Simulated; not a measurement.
The gradient vanishes at this geometry of C2H6Cl2Si (point group C1).

```xyz
11

Si     1.5373    -0.1154     0.1418
C     -0.2542     0.4919     0.3146
Cl    -0.3113     2.1324    -0.4022
C     -1.2480    -0.4308    -0.3381
Cl    -2.9431     0.0291    -0.0280
H      1.6517    -1.4625     0.7653
H      1.8773    -0.2049    -1.2994
H      2.4332     0.8386     0.8354
H     -0.4997     0.6148     1.3717
H     -1.1251    -1.4404     0.0586
H     -1.1182    -0.4528    -1.4197
```
Charge 0, spin multiplicity 1.

Q: Is this stationary point a minimum or a saddle point for PBE0/def2-TZVP, restricted? Give the evidence from the Hessian.

A: Minimum. Harmonic wavenumbers (cm⁻¹): 96, 136, 162, 176, 291, 354, 556, 615, 696, 746, 806, 910 (the lowest ones).
